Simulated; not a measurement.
Reaction (formal loss of a carbene): `C/N=C(\C)[SiH3]` → `[CH2]` (triplet) + `CC(=N)[SiH3]`

Computed with an electronic-structure code on PBE0-D4/def2-TZVP structures; ΔE is electronic, products minus reactants. CBS: MP2 limit from def2 TZ/QZ plus the TZ coupled-cluster correction, frozen cores. This one scheme is used for every species. Functionals use def2-TZVPP. Triplets are unrestricted, without spin–orbit coupling. One conformer a species, not always the lowest.

`C/N=C(\C)[SiH3]`:

Z-matrix (Å, degrees):
```
C
N 1 1.447
H 1 1.097 2 111.6
H 1 1.090 2 109.4 3 119.8
H 1 1.097 2 111.9 3 -120.0
C 2 1.273 1 118.7 3 61.8
Si 6 1.887 2 116.0 1 -180.0
C 6 1.506 2 124.5 1 0.0
H 7 1.490 6 109.2 2 -121.8
H 7 1.490 6 109.2 2 121.5
H 7 1.480 6 110.6 2 -0.1
H 8 1.095 6 110.7 2 60.0
H 8 1.095 6 110.7 2 -58.5
H 8 1.091 6 112.1 2 -179.3
```

`[CH2]` (triplet):

```xyz
3

C     0.060   -0.228    0.143
H    -0.792   -0.361   -0.504
H     0.732    0.588    0.361
```

`CC(=N)[SiH3]`:

Z-matrix (Å, degrees):
```
C
C 1 1.498
H 1 1.095 2 110.6
H 1 1.091 2 110.1 3 -121.0
H 1 1.095 2 110.6 3 117.9
N 2 1.272 1 118.8 3 121.0
Si 2 1.901 1 118.3 3 -59.0
H 6 1.021 2 111.5 1 -180.0
H 7 1.488 2 110.5 1 59.6
H 7 1.486 2 107.9 1 179.8
H 7 1.488 2 110.5 1 -60.1
```

```json
{"level": "PBE0", "ΔE (eV)": "4.14"}
{"level": "SCS-MP2/def2-QZVPP", "ΔE (eV)": "4.34"}
```

**Question.** What does CCSD(T)/CBS give? (Best estimate.)

**Answer.** The calculation gave: +4.22 eV. The listed levels differ from it by -0.08, 0.12 eV.

Largest T1 diagnostic among the species: 0.012.

In def2-TZVPP, CCSD(T) changes the Hartree–Fock value by +1.44 eV (the triples alone add +0.12 eV) and MP2 changes it by +1.58 eV. From PBE to PBE0 (25 % exact exchange), in def2-TZVPP and without D4, ΔE moves by −0.09 eV. The D4 term adds +0.12 eV with B3LYP and +0.07 eV with PBE0; it sums over pairs of atoms, weighted by their polarisabilities, and B3LYP, whose exchange is more repulsive, gets the larger term.

B3LYP here is the variant with VWN-RPA as its local correlation; programs differ in this.

CCSD(T)/CBS has its own doubt, a few kJ/mol and more with outer-core shells, so smaller differences from it don't rank the levels.

Wall-clock times of runs on species here (3 to 14 atoms): PBE0-D4/def2-TZVPP single point (3 runs), 0.5 to 3.8 s each on 2 to 4 threads; CCSD(T)/def2-QZVPP single point, 5.5 s on 2 threads; PBE0-D4/def2-TZVP relaxation (3 runs), 2.4 to 54 s each on 2 to 4 threads; MP2/def2-QZVPP single point (2 runs), 33 to 43 s each on 2 to 4 threads; PBE0-D4/def2-TZVP vibrational analysis (2 runs), 1.9 s to 3.3 min each on 2 threads; CCSD(T)/def2-TZVPP single point (3 runs), 1 s to 7.9 min each on 2 to 4 threads. They ran on AMD EPYC 7R13 or Arm Neoverse V1. The hosts were shared, and the program was a development build.
